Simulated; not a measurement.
The numbers below are computed, except where a source is named.
The carbon ion C2+, 4 electrons, occupied as 1s1.75 2s2 3s0.25 (fractional occupations, a model configuration).

Level of theory: scalar-relativistic Kohn-Sham, LDA (Slater exchange, VWN5 correlation), spin-polarised, spherical densities, point nucleus; open shells are filled with parallel spins first (a radial shooting solver on a logarithmic mesh with Libxc functionals).

Energy parts (eV):
part                     energy
total                  -908.566
kinetic                 904.818
electron-nucleus      -2000.067
Hartree                 284.756
exchange-correlation    -98.073

Orbitals (lengths in bohr, moments of r in powers of bohr):
orbital  occ.  eigenvalue (eV)     <r>
1s up       1        -324.3404  0.2675
1s down  0.75        -319.8289  0.2690
2s up       1         -43.8709   1.314
2s down     1         -43.5171   1.319
3s up    0.25         -13.5808   3.606
3s down     0         -13.1196   3.641

The highest occupied level is 3s up at -13.581 eV. Spin moment in Bohr magnetons: 0.5.

Run time: the run behind this took 0.06 s of wall time on one thread (processor not recorded).
